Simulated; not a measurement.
trans-PtMe2(CNMe)2 (C6H12N2Pt). Charge 0, multiplicity 1. Geometry PBE0-D4/def2-SVP, basis def2-TZVP.

```xyz
21

Pt    0.005    0.017    0.013
C    -0.923   -1.010    1.650
H    -1.363   -1.961    1.300
H    -1.734   -0.425    2.112
H    -0.205   -1.256    2.449
C    -1.617    1.015   -0.289
N    -2.602    1.617   -0.475
C    -3.784    2.335   -0.703
H    -4.660    1.708   -0.480
H    -3.838    2.660   -1.753
H    -3.816    3.225   -0.057
C     0.935    1.031   -1.632
H     0.792    0.455   -2.563
H     2.021    1.155   -1.487
H     0.515    2.036   -1.801
C     1.624   -0.993    0.305
N     2.602   -1.608    0.480
C     3.774   -2.350    0.689
H     4.292   -2.521   -0.266
H     3.533   -3.324    1.142
H     4.450   -1.805    1.365
```

```
run  HOMO (eV)  LUMO (eV)
  A      -4.71      -1.54
  B      -6.71       0.16
  C      -6.38       0.11
  D      -5.53      -0.84
  E      -4.57      -1.68
```

In the def2 sets Pt takes a core potential; there is no spin–orbit coupling.

Problem. The runs used BHLYP, CAM-B3LYP, PBE, PBE0, r2SCAN. Estimate which is which.

Solution. A r2SCAN (0 % exact exchange); B CAM-B3LYP (range-separated); C BHLYP (50 % exact exchange); D PBE0 (25 % exact exchange); E PBE (0 % exact exchange). Exact exchange lowers occupied and raises empty levels; among semilocal functionals meta-GGAs tend to open the gap a little, and such runs are hard to tell apart. The gap grows from 2.88 eV (PBE) to 6.87 eV (CAM-B3LYP).

Time and hardware: 5 timed runs behind this (inputs of 21 atoms) took 4.6 to 12 s of wall time each (median 9.5 s), on 4 threads of Arm Neoverse V2. Of these: PBE0-D4/def2-TZVP single point, 9 s. Launch command: `dft run in.yaml --threads 4 --pin off --events-out ev --progress --plain --max-ram 8704MiB`. The hosts were shared, and the program was a development build.
